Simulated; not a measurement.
Bk55+, 42 electrons, occupied as [Kr] 4d6. Method: scalar-relativistic Kohn-Sham, LDA (Slater exchange, VWN5 correlation), spin-polarised, spherical densities, finite nucleus; open shells are filled with parallel spins first (spin-orbit coupling, left out, can overturn this in heavy ions); Fermi nuclear charge, rms radius 5.82 fm (estimated from 0.836 A^(1/3) + 0.57 fm); computed with a radial shooting solver on a logarithmic mesh with Libxc functionals.

Normalised radial functions P(r) = r R(r), r in bohr:

```
   r/bohr * 4s up, o 4d down, + 5s up (the largest magnitude, 2.29, reaches the edge; | marks zero, & curves that meet)
0.0006627                             o +*
0.0008561                             o  +*
 0.001097                             o  + *
 0.001417                             o   +*
 0.001816                             o   + *
 0.002346                             o   +  *
 0.003006                             o    + *
 0.003883                             o    +  *
 0.004976                             o    +  *
 0.006428                             o    + *
 0.008237                             o   + *
  0.01064                             o + *
  0.01363                             &o
  0.01761                         *+  | o
  0.02257                     *  +    |  o
  0.02916                  *   +      |    o
  0.03736                  *   +      |       o
  0.04826                      *  +   |          o
  0.06185                             | &           o
  0.07989                             |       +   *   o
   0.1024                             |         +   o  *
   0.1322                             |    +o    *
   0.1695                      &*     |
   0.2189       * o     +             |
   0.2805  * o                 +      |
   0.3624         o*                  |          +
   0.4643                  o  *       |                     +
   0.5998                          o* |                +
   0.7686                            o*      +
   0.9929                             &+
    1.272                             &
```

4s up: eigenvalue -4260.6 eV, 3 radial nodes at r = 0.0140, 0.0589, 0.157 bohr, <r> = 0.274 bohr, 90 % of the charge inside 0.388 bohr. 4d down: eigenvalue -3384.7 eV, 1 radial node at r = 0.149 bohr, <r> = 0.288 bohr, 90 % of the charge inside 0.420 bohr. 5s up (empty): eigenvalue -2416.3 eV, 4 radial nodes at r = 0.0139, 0.0577, 0.147, 0.313 bohr, <r> = 0.471 bohr, 90 % of the charge inside 0.654 bohr.

Run time: the run behind this took 0.2 s of wall time on one thread (processor not recorded).
